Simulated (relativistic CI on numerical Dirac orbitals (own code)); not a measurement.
# Radial parameters of Lv XLII

Calculated at this level of theory: Dirac-Coulomb-Breit CI, separate exchange-only KLI orbitals for each configuration, model QED, unscaled Slater integrals (own radial code, finite nucleus).

Slater integrals F^k, G^k are unscaled and averaged over j, outside the closed core [Kr] 4d10; ζ comes from projecting the Hamiltonian with its Breit term on Σ l·s of the shell.

- 4f14.5s2.5p6.5d7: F^2(5d,5d) = 207740, F^4(5d,5d) = 144050, ζ(5d) = 154280 cm⁻¹; <r>(5d) = 0.496, <r^2>(5d) = 0.2771 (bohr units).
- 4f14.5s2.5p6.5d6.5f: F^2(5d,5d) = 207760, F^4(5d,5d) = 144050, ζ(5d) = 154510, F^2(5d,5f) = 200730, F^4(5d,5f) = 137790, G^1(5d,5f) = 245880, G^3(5d,5f) = 159560, G^5(5d,5f) = 117440, ζ(5f) = 29489 cm⁻¹; <r>(5d) = 0.4959, <r^2>(5d) = 0.2771, <r>(5f) = 0.5162, <r^2>(5f) = 0.3023 (bohr units).
- 4f14.5s2.5p5.5d8: ζ(5p) = 1.6804e+06, F^2(5d,5d) = 207820, F^4(5d,5d) = 144100, F^2(5p,5d) = 213110, G^1(5p,5d) = 257470, G^3(5p,5d) = 165250, ζ(5d) = 154900 cm⁻¹; <r>(5p) = 0.4545, <r^2>(5p) = 0.2326, <r>(5d) = 0.4958, <r^2>(5d) = 0.2769 (bohr units).

Problem. Give the Racah parameters of the d shell in 4f14.5s2.5p6.5d7.

Solution. B = F²/49 − 5F⁴/441 = 2606 cm⁻¹ and C = 35F⁴/441 = 11432 cm⁻¹.

Averages of the first 10 configurations, taken without configuration mixing, which lowers the lowest level and can move excited configurations by several eV; other configurations of the list can lie among them:

```tsv
Configuration	Parity	States	Average energy above the lowest level (eV)
4f14.5s2.5p6.5d7	even	120	61.7
4f14.5s2.5p6.5d6.5f	odd	2940	315.2
4f14.5s2.5p5.5d8	odd	270	387.6
4f14.5s2.5p4.5d9	even	150	716.5
4f14.5s2.5p6.5d6.5g	even	3780	555.2
4f14.5s2.5p6.5d6.6s	even	420	370.7
4f14.5s.5p6.5d8	even	90	723.9
4f14.5s2.5p6.5d5.5f.6s	odd	7056	625.6
4f14.5s2.5p6.5d6.6p	odd	1260	520.3
4f14.5s2.5p6.5d5.6s2	even	252	684.2
```

Timing: the calculation behind this took 2.5 s on one thread (processor not recorded).
